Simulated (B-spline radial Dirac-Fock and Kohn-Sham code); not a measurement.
**Subshell cross sections of C⁺, photon energy 865 eV**

System: carbon as C⁺, configuration 1s2 2s2 2p1.

The computed values come from a B-spline atomic structure program: the independent-particle Dirac-Slater model, thresholds from Dirac-Fock. The asymmetry parameter β is from the dipole term alone. Kinetic energies are from the vacuum level. Open shells are spread statistically over j, without multiplet splitting.

The last column is dσ/dΩ = σ/(4π) · [1 − (β/2) P₂(cos θ)] at θ = 90° from the beam of unpolarised light.

| subshell | electrons | binding (eV) | kinetic (eV) | σ (kb) | β | dσ/dΩ (kb/sr) |
| --- | --- | --- | --- | --- | --- | --- |
| 1s | 2 | 315.7 | 549.3 | 65.6 | 2.00 | 7.83 |
| 2s | 2 | 30.66 | 834.3 | 3.10 | 2.00 | 0.370 |
| 2p1/2 | 0.33 | 24.05 | 841.0 | 0.0336 | 0.51 | 0.00301 |
| 2p3/2 | 0.67 | 24.04 | 841.0 | 0.0668 | 0.51 | 0.00599 |

Branching ratios of the spin-orbit partners (statistical value in brackets): 2p 1.99 (2.00).

Run: 0.98 s of CPU time on 1 thread of Intel(R) Xeon(R) 6975P-C (shared host), peak memory 0.39 GiB.
